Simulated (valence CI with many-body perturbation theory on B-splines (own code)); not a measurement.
**Th LXXXIV: calculated level list**

Calculated by relativistic CI+MBPT: five valence electrons over a frozen Dirac-Fock core [He], a basis of 11 s, 11 p, 10 d, 8 f, 5 g, 2 h functions for each j, with the one-electron correlation potential Σ1, the two-electron term Σ2, the three-electron term Σ3, Breit, model QED; selected CI, second order for the rest, scaled by the run's own slope (own B-spline code, finite nucleus).

The last digits are not significant, and no measured levels were compared; by estimate large intervals hold to a few tenths of a per cent, small ones and those within an open d or f shell to about a per cent. Among the levels kept, up to 7100 cm⁻¹ of a level comes from second order outside the variational space, and about a tenth of that is noise between levels of different J, which matters for small intervals.

Levels 181 to 212 of 212, with energies above the lowest level, (2s^2 2p1/2^2 2p3/2) J=3/2. "Leading %" is the weight of the configuration and term that name the level; weights of strongly mixed levels are sums over their largest components and can fall short. In the jj column 3d3/2^4 stands for four electrons in 3d with j = 3/2. Lifetimes count E1, E2, E3, M1 and M2 decay at the calculated energies, and are blank where another channel may lead or the interval is too uncertain; long ones can be off by a factor of two.

```csv
No.,Configuration,Term,J,E (eV),Leading %,Lifetime,Leading jj
181,2s.2p3.3d,2F°,5/2,22004,43,232 as,2s 2p1/2 2p3/2^2 3d3/2 (99 %)
182,2s.2p3.3d,2D°,3/2,22008,31,216 as,2s 2p1/2 2p3/2^2 3d3/2 (98 %)
183,2s.2p3.3d,2D°,3/2,22012,41,245 as,2s 2p1/2 2p3/2^2 3d3/2 (99 %)
184,2s.2p3.3d,2P°,1/2,22023,40,222 as,2s 2p1/2 2p3/2^2 3d3/2 (99 %)
185,2s.2p3.3d,6D°,9/2,22040,51,45.5 fs,2s 2p1/2 2p3/2^2 3d5/2 (100 %)
186,2s.2p3.3d,4D°,7/2,22048,45,7.69 fs,2s 2p1/2 2p3/2^2 3d5/2 (99 %)
187,2s.2p3.3d,4D°,1/2,22086,51,388 as,2s 2p1/2 2p3/2^2 3d5/2 (96 %)
188,2s.2p3.3d,4G°,11/2,22087,100,53.0 fs,2s 2p1/2 2p3/2^2 3d5/2 (100 %)
189,2s.2p3.3d,4F°,9/2,22092,70,28.0 fs,2s 2p1/2 2p3/2^2 3d5/2 (100 %)
190,2s.2p3.3d,4D°,5/2,22096,44,269 as,2s 2p1/2 2p3/2^2 3d5/2 (98 %)
191,2s.2p3.3d,4D°,3/2,22102,45,242 as,2s 2p1/2 2p3/2^2 3d5/2 (99 %)
192,2s.2p3.3d,2S°,1/2,22130,51,393 as,2s 2p1/2 2p3/2^2 3d5/2 (96 %)
193,2s.2p3.3d,2F°,7/2,22132,49,351 as,2s 2p1/2 2p3/2^2 3d5/2 (99 %)
194,2s.2p3.3d,2P°,3/2,22141,55,272 as,2s 2p1/2 2p3/2^2 3d5/2 (99 %)
195,2s.2p3.3d,2D°,5/2,22148,51,225 as,2s 2p1/2 2p3/2^2 3d5/2 (98 %)
196,2s2.2p2.4s,4P,3/2,22175,86,2.96 fs,2s^2 2p1/2 2p3/2 4s (100 %)
197,2s2.2p2.4s,2P,1/2,22179,66,1.96 fs,2s^2 2p1/2 2p3/2 4s (100 %)
198,2s2.2p2.4s,2D,5/2,22192,66,2.85 fs,2s^2 2p1/2 2p3/2 4s (100 %)
199,2s2.2p2.4s,2D,3/2,22195,65,2.08 fs,2s^2 2p1/2 2p3/2 4s (100 %)
200,2s.2p3.3d,4P°,5/2,22203,31,577 as,2s 2p1/2 2p3/2^2 3d5/2 (100 %)
201,2s.2p3.3d,4D°,7/2,22219,51,4.76 fs,2s 2p1/2 2p3/2^2 3d5/2 (97 %)
202,2s.2p3.3d,4D°,5/2,22227,37,629 as,2s 2p1/2 2p3/2^2 3d5/2 (98 %)
203,2s.2p3.3d,2G°,9/2,22227,81,6.07 fs,2s 2p1/2 2p3/2^2 3d5/2 (100 %)
204,2s2.2p2.4p,4P°,1/2,22232,49,3.75 fs,2s^2 2p1/2 2p3/2 4p1/2 (100 %)
205,2s.2p3.3d,2F°,7/2,22234,56,1.57 fs,2s 2p1/2 2p3/2^2 3d5/2 (100 %)
206,2s2.2p2.4p,4D°,3/2,22237,58,3.73 fs,2s^2 2p1/2 2p3/2 4p1/2 (99 %)
207,2s.2p3.3d,2F°,7/2,22241,47,306 as,2s 2p1/2 2p3/2^2 3d5/2 (100 %)
208,2s.2p3.3d,2D°,3/2,22249,49,278 as,2s 2p1/2 2p3/2^2 3d5/2 (99 %)
209,2s2.2p2.4p,2F°,5/2,22249,29,1.61 fs,2s^2 2p1/2 2p3/2 4p1/2 (57 %)
210,2s2.2p2.4p,2F°,5/2,22252,21,1.31 fs,2s 2p1/2 2p3/2^2 3d5/2 (58 %)
211,2s.2p3.3d,2P°,3/2,22253,35,1.24 fs,2s 2p1/2 2p3/2^2 3d5/2 (98 %)
212,2s.2p3.3d,2S°,1/2,22254,46,251 as,2s 2p1/2 2p3/2^2 3d5/2 (98 %)
```

Where two levels of one J and parity lie close, their mixing, g and order are uncertain.

The run behind this needed 2.5 min of wall time on one thread of Arm Neoverse V2. The host was shared with other jobs.
